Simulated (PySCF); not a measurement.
# Cf⁵⁶⁺: ionisation energy

Cf⁵⁶⁺ [Kr] 4d6 (5D) → Cf⁵⁷⁺ [Kr] 4d5 (6S), as a difference of total energies. Calculation: PySCF 2.14, in an uncontracted even-tempered set (18 s from 8.3 bohr⁻², ratio 2.5; 14 p from 11 bohr⁻², ratio 2.5; 8 d from 11 bohr⁻², ratio 2.5; 4 f from 48 bohr⁻², ratio 2.7; 3 g from 72 bohr⁻², ratio 2.7); the spin-free X2C one-electron Hamiltonian (Gaussian nucleus). Correlated levels: outer shells: [Ar] 3d10 frozen; virtual orbitals above 40 to 60 times the deepest correlated orbital energy dropped. The calculations carry no spin-orbit coupling.

```tsv
method	ionisation energy (eV)
UHF	3525.7
M06	3529.4
B2PLYP	3528.0
MP2 (outer shells)	3526.1
SCS-MP2 (outer shells)	3526.2
```

Spin-orbit coupling is strong in these open shells (close to jj coupling). The scalar numbers leave it out and a first-order estimate fails, so it can dominate the gap to the real levels.

Breit and QED terms and the two-electron picture change are absent.

For comparison: 3503 ± 5 eV (theoretical estimate listed by NIST; NIST Atomic Spectra Database, ionization energies).
